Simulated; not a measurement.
Reactions of C$_{3}$H$_{4}$F$_{4}$O (`OCC(F)(F)C(F)F`).

Gas-phase electronic energies from the program, PBE0-D4/def2-TZVP geometries. CCSD(T)/CBS is the MP2 limit (def2-TZVPP, def2-QZVPP) plus CCSD(T) − MP2 in def2-TZVPP, frozen cores. This one scheme is used for every species, atoms too. DFT in def2-TZVPP. No spin–orbit coupling; open shells (•) take unrestricted orbitals. Spin–orbit coupling would lower the free atoms: a little for C, F, O. Elements past krypton have def2 core potentials. Bonds to Sn are less sure, by a few kJ/mol each and by 10 to 20 or more in all where they break to atoms, as the def2 sets lack core-valence functions. Each species was taken in one conformer, which may not be the lowest.

| reaction | r2SCAN-D4 (kJ/mol) | CCSD(T)/CBS(def2) (kJ/mol) |
| --- | --- | --- |
| `OCC(F)(F)C(F)F` → `[CH]F` + `OCC(F)(F)F` | 371 | 351 |
| `OCC(F)(F)C(F)F` → 3 C• + 4 F• + 4 H• + O• | 4846 | 4820 |
| `OCC(F)(F)C(F)F` + H₂O → `OCC(O)(F)F` + `FCF` | -12 | -4 |
| `OCC(F)(F)C(F)F` + `OB[SiH3]` → `OCOB[SiH3]` + `FC(F)C(F)F` | 42 | 44 |
| `OCC(F)(F)C(F)F` + `[OH][SnH3]` → `OC[O][SnH3]` + `FC(F)C(F)F` | 45 | 47 |
| `OCC(F)(F)C(F)F` + H–F → `OCC(F)(F)F` + `FCF` | -7 | 7 |
| `OCC(F)(F)C(F)F` + H₂ → `FC(F)C(F)F` + CH₃OH | -17 | -22 |
| `OCC(F)(F)C(F)F` + H–F → `FC(F)C(F)(F)F` + CH₃OH | 17 | 34 |

Largest T1 diagnostic: 0.018, for `[CH]F`.

Wall times of runs on species here: PBE0-D4/def2-TZVP vibrational analysis (13 runs), 0.15 s to 2.2 min each. They ran on 2 to 4 threads of various AMD EPYC and Arm Neoverse processors (where recorded), plus one NVIDIA H100 GPU for one of the runs. Some shared hosts and GPUs; development build.
